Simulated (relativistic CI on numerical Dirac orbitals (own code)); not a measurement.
Radial Dirac CI calculation of Cn I.

Command:

```sh
python run_levels.py task.json out
```

Input:

```
atom Cn  Z=112  charge=0  electrons=112
nucleus A=285  rms_radius_fm=6.0716
hamiltonian dirac-coulomb  breit=on  qed=on  c_scale=1
orbitals kli  potential=per-configuration
slater_scale 1
correlation none
mixing on
grid step=0.0125 r_max=323.6
scf mixing=0.4 start=green max_iterations=150 tolerance=2e-08 node_fill=0.05
configurations
  [Rn] 5f14 6d10 7s2
  [Rn] 5f14 6d10 7s 7p
  [Rn] 5f14 6d10 7s 7d
end
```

Output:

```
SCF 1: [Rn] 5f14 6d10 7s2
 iter      energy (Ha)   residual   last orbital (Ha)
    1    -47292.713341   2.83e+00     -0.87735
    2    -47322.644902   1.32e+00     -0.45790
    3    -47326.851206   6.24e-01     -0.47791
    4    -47328.074929   5.93e-02     -0.52075
    5    -47328.087576   2.76e-02     -0.51509
    6    -47328.096671   4.31e-03     -0.51592
    7    -47328.098079   1.43e-03     -0.51807
    8    -47328.097979   3.18e-04     -0.51781
    9    -47328.097991   7.01e-05     -0.51773
   10    -47328.097984   1.39e-06     -0.51774
   11    -47328.097983   5.85e-07     -0.51774
   12    -47328.097983   1.26e-07     -0.51774
   13    -47328.097983   1.07e-08     -0.51774
SCF 2: [Rn] 5f14 6d10 7s 7p
 iter      energy (Ha)   residual   last orbital (Ha)
    1    -47292.841369   2.83e+00     -0.24537
    2    -47322.367225   1.33e+00     -0.13664
    3    -47326.625209   6.14e-01     -0.13717
    4    -47327.805369   5.91e-02     -0.14096
    5    -47327.821107   3.27e-02     -0.13520
    6    -47327.825697   1.40e-02     -0.13638
    7    -47327.829780   3.69e-03     -0.13763
    8    -47327.829211   7.59e-04     -0.13719
    9    -47327.829356   9.81e-06     -0.13723
   10    -47327.829358   8.33e-06     -0.13723
   11    -47327.829357   4.74e-06     -0.13723
   12    -47327.829357   1.34e-07     -0.13723
   13    -47327.829357   1.49e-08     -0.13723
SCF 3: [Rn] 5f14 6d10 7s 7d
 iter      energy (Ha)   residual   last orbital (Ha)
    1    -47293.149167   2.82e+00     -0.05857
    2    -47322.246295   1.33e+00     -0.05443
    3    -47326.554057   6.04e-01     -0.05401
    4    -47327.703383   5.30e-02     -0.05395
    5    -47327.712888   4.27e-02     -0.05356
    6    -47327.720598   1.24e-02     -0.05365
    7    -47327.723756   2.74e-03     -0.05368
    8    -47327.723372   2.82e-04     -0.05367
    9    -47327.723433   4.07e-05     -0.05367
   10    -47327.723445   4.55e-06     -0.05367
   11    -47327.723445   1.67e-06     -0.05367
   12    -47327.723445   2.83e-08     -0.05367
   13    -47327.723445   2.20e-08     -0.05367
   14    -47327.723445   4.19e-09     -0.05367
orbital energies (Ha): 5f5/2 -2.9171  5f7/2 -2.6888  6s -5.0977  6p1/2 -3.6971  6p3/2 -2.1022  6d3/2 -0.5508  6d5/2 -0.4352  7s -0.5177
configuration averages (Ha): Dirac-Coulomb, Breit, QED
  7s2                         -47328.097983   79.703082   56.940858
  7s 7p                       -47327.829357   79.702524   56.939070
  7s 7d                       -47327.723445   79.701949   56.939003
levels: no., configuration, term, J, E (cm-1), weight
   1 7s2                    1S   0                0.0  1.00
   2 7s 7p                  3P*  0            38538.8  1.00
   3 7s 7p                  3P*  1            45375.4  0.93
   4 7s 7p                  3P*  2            61717.5  1.00
   5 7s 7p                  1P*  1            72682.3  0.93
   6 7s 7d                  3D   1            81454.7  1.00
   7 7s 7d                  3D   2            81486.3  0.92
   8 7s 7d                  3D   3            81560.0  1.00
   9 7s 7d                  1D   2            81639.9  0.92
lowest total energy -47191.454043 Ha
end: converged
```

With so few configurations and no correlation, terms lie too far apart (by 10 to 50 % or more near neutrality), their order can be wrong, and levels of other configurations are missing.
